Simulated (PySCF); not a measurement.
The numbers are results of ωB97X-D3(BJ)/def2-TZVP // PBE0-D3(BJ)/def2-SVP run with PySCF 2.14.0, not measurements. Gas-phase values, no solvent. One relaxed conformer stands for a flexible species; it need not be the lowest. Excitations are Tamm–Dancoff values on a coarser integration grid. The basis has no diffuse functions, so Rydberg states are missing or too high.

Reference species (SMILES): `[N](C)([In]([N](C)C)[N](C)C)C` (neutral, multiplicity 1).

| Property | Result |
|---|---|
| S1 oscillator strength | 0.011 |
| HOMO | -8.03 eV |
| T1 excitation (TDA) | 3.98 eV |

Changed species: `[In]([I])([N](C)C)[N](C)C` (C–N–In–I torsion -178°, I–In–N–C torsion 2°) (1 of 3 N(CH3)2 replaced by I; the reference has 0 of 3 N(CH3)2 replaced by I).

### Question
Predict the effect on the S1 oscillator strength, HOMO and T1 excitation (TDA).

### Answer
the S1 oscillator strength falls by 0.011, to 0.000; the HOMO drops by 0.31 eV, to -8.34 eV; the T1 excitation (TDA) drops by 0.35 eV, to 3.63 eV.
